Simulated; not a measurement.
Results of a calculation; reference values are marked as such.
All-electron atom: Md2+ in [Rn] 5f13 (the NIST ground configuration). Code: a radial shooting solver on a logarithmic mesh with Libxc functionals. Model: scalar-relativistic Kohn-Sham, PBE, spin-polarised, spherical densities, point nucleus; open shells are filled with parallel spins first (spin-orbit coupling, left out, can overturn this in heavy ions); hard spherical wall at 15 bohr. Some entries of the table are withheld. Estimate them.

orbital,occ.,eigenvalue (eV),<1/r> (bohr^-1),<r> (bohr)
1s down,1,-146707.7,148.2,0.01176
1s up,1,-146707.7,148.2,0.01176
2s up,1,-28475.20,34.91,0.04938
2s down,1,-28475.20,34.91,0.04938
2p up,3,-22709.31,27.27,0.04751
2p down,3,-22709.30,27.27,0.04751
3s up,1,-7404.900,12.70,0.1278
3s down,1,-7404.754,12.70,0.1278
3p up,3,-5840.183,10.60,0.1346
3p down,3,-5840.025,10.60,0.1346
3d up,5,-4690.409,9.712,0.1231
3d down,5,-4690.283,9.712,0.1231
4s up,1,-1993.953,5.563,0.2743
4s down,1,-1993.860,5.563,0.2743
4p up,3,-1485.830,4.740,0.3003
4p down,3,-1485.754,4.740,0.3003
4d up,5,-1047.653,4.272,0.3102
4d down,5,-1047.567,4.272,0.3102
4f up,7,-607.3826,3.933,0.2995
4f down,7,-607.2433,3.933,0.2995
5s up,1,-470.3783,2.578,0.5553
5s down,1,-469.9518,2.579,0.5551
5p up,3,-307.3221,2.176,0.6322
5p down,3,-306.7799,2.177,0.6320
5d up,5,-156.7115,1.828,0.7296
5d down,5,-156.0929,1.829,0.7294
6s up,1,-77.3038,1.085,1.226
6s down,1,-76.7850,1.084,1.227
6p up,3,-40.3739,0.8211,1.571
6p down,3,-40.0218,0.8184,1.576
5f up,7,-20.6019,1.251,1.074
5f down,6,-20.0236,1.247,1.080
7s up,0,-15.9959,0.3940,3.167
7s down,0,-15.9216,0.3928,3.177
6d up,0,-13.0243,(1),2.633
6d down,0,-12.9005,(2),2.651
7p up,0,-10.0866,0.2963,4.200
7p down,0,-10.0458,0.2954,4.214

Answer. 
(1) 6d up <1/r> (bohr^-1): 0.4783
(2) 6d down <1/r> (bohr^-1): 0.4748

The run behind this took 0.44 s (wall time) on one thread (processor not recorded).
